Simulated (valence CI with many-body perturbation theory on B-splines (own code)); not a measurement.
# Which ion has this spectrum?

A relativistic CI+MBPT calculation for an atom or ion with 65 electrons gives these levels (eV):

```tsv
J	Parity	E	g
3/2	odd	0.00	1.35
3/2	odd	94.88	1.46
5/2	odd	98.49	1.20
1/2	odd	103.16	0.66
3/2	even	119.98	0.79
5/2	even	141.88	1.21
5/2	even	172.79	1.47
1/2	even	182.59	2.07
3/2	even	183.55	1.18
3/2	odd	198.75	1.31
```

The energies are calculated, and their last digits are not significant.

Task: Which is it?
A. Cm31+
B. Bk32+
C. Cf33+
D. Es34+

Result: B. Bk32+, ground level (5s^2 5p1/2^2 5p3/2) J=3/2.

Time and hardware: the calculation behind this took 2.9 min (wall time) on one thread of Arm Neoverse V1. The host was shared, so the time is rough.
